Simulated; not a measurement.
`Cl[CH2][Al]1[CH]=[CH]1` + HCl → `[Cl][Al]1[CH]=[CH]1` + `CCl`  (ligand exchange at the Al–C bond)

Computed with an electronic-structure code on PBE0-D4/def2-TZVP structures; ΔE is electronic, products minus reactants. CBS: MP2 limit from def2 TZ/QZ plus the TZ coupled-cluster correction, frozen cores. This one scheme is used for every species. DFT in def2-TZVPP. B3LYP here is the variant with VWN-RPA as its local correlation; programs differ in this. HSE06 is defined as in plane-wave codes. Each species was taken in one conformer, which may not be the lowest. Close contacts that the SMILES don't draw, and that count in the energies: Al···Cl 2.78 Å in `Cl[CH2][Al]1[CH]=[CH]1`.

| level | ΔE (kJ/mol) | difference from CCSD(T)/CBS |
| --- | --- | --- |
| LDA (SPW92) | -145.7 | 15.0 |
| PBE-D4 | -150.7 | 10.0 |
| revPBE-D4 | -150.7 | 10.0 |
| BLYP-D4 | -154.1 | 6.6 |
| B97M-V | -164.6 | -3.9 |
| PBE0-D4 | -157.5 | 3.2 |
| B3LYP-D4 | -159.5 | 1.2 |
| r2SCANh-D4 | -162.6 | -1.9 |
| r2SCAN0-D4 | -164.4 | -3.7 |
| HSE06-D4 | -157.5 | 3.2 |
| BHLYP-D4 | -167.4 | -6.7 |
| ωB97X-V | -161.3 | -0.6 |
| ωB97M-V | -158.1 | 2.6 |
| B2PLYP | -164.1 | -3.4 |
| PBE-QIDH | -163.9 | -3.2 |
| PBE | -153.4 | 7.3 |
| revPBE | -156.1 | 4.6 |
| BLYP | -159.3 | 1.4 |
| r2SCAN | -162.2 | -1.5 |
| B3LYP | -163.6 | -2.9 |
| r2SCANh | -163.5 | -2.8 |
| r2SCAN0 | -165.5 | -4.8 |
| BHLYP | -171.1 | -10.4 |
| CAM-B3LYP | -164.0 | -3.3 |
| LC-ωPBE | -161.6 | -0.9 |
| RPA@PBE/def2-TZVPP | -154.0 | 6.7 |
| MP2/def2-SVP | -166.2 | -5.5 |
| CCSD/def2-SVP | -164.6 | -3.9 |
| CCSD(T)/def2-SVP | -162.2 | -1.5 |
| HF/def2-TZVPP | -183.4 | -22.7 |
| MP2/def2-TZVPP | -162.6 | -1.9 |
| SCS-MP2/def2-TZVPP | -164.2 | -3.5 |
| CCSD/def2-TZVPP | -162.2 | -1.5 |
| CCSD(T)/def2-TZVPP | -159.0 | 1.7 |
| HF/def2-QZVPP | -182.9 | -22.2 |
| MP2/def2-QZVPP | -163.4 | -2.7 |
| SCS-MP2/def2-QZVPP | -165.3 | -4.6 |
| HF/CBS(def2) | -182.9 | -22.2 |
| MP2/CBS(def2) | -164.3 | -3.6 |
| CCSD/CBS(def2) | -163.9 | -3.2 |
| CCSD(T)/CBS | -160.7 | 0 |

What do rigid-rotor, harmonic-oscillator terms from PBE0-D4/def2-TZVP frequencies (298.15 K, 1 bar) make of the CCSD(T)/CBS value? (An estimate is asked.)

Computed: ΔZPE = +12.9 kJ/mol, ΔH = -151.0 kJ/mol, ΔS = -8 J/(mol·K), ΔG = -148.7 kJ/mol.

Largest T1 diagnostic among the species: 0.012.

Leaving LDA and LC-ωPBE aside and taking each functional with its dispersion term where it has one, the values spread over 16.7 kJ/mol, from BHLYP-D4 to revPBE-D4. LDA lies +7.7 kJ/mol from PBE without D4. The D4 term adds +4.2 kJ/mol with B3LYP and +2.4 kJ/mol with PBE0; it sums over pairs of atoms, weighted by their polarisabilities, and B3LYP, whose exchange is more repulsive, gets the larger term.

CCSD(T)/CBS has its own doubt, a few kJ/mol and more with outer-core shells, so smaller differences from it don't rank the levels.

Wall times of runs on species here (2 to 9 atoms): CCSD(T)/def2-SVP single point (4 runs), 0.1 to 4.6 s each; PBE-D4/def2-TZVPP single point (4 runs), 0.25 to 3.7 s each; B3LYP-D4/def2-TZVPP single point (4 runs), 0.25 to 7 s each; wB97X-V/def2-TZVPP single point (4 runs), 0.6 to 12 s each; PBE0-D4/def2-TZVP relaxation (4 runs), 0.65 to 42 s each; PBE0-D4/def2-TZVP vibrational analysis (4 runs), 1.5 s to 3.5 min each. They ran on 2 threads of Arm Neoverse V1 or Arm Neoverse V2 (where recorded). Some hosts were shared with other jobs. The program was a development build.
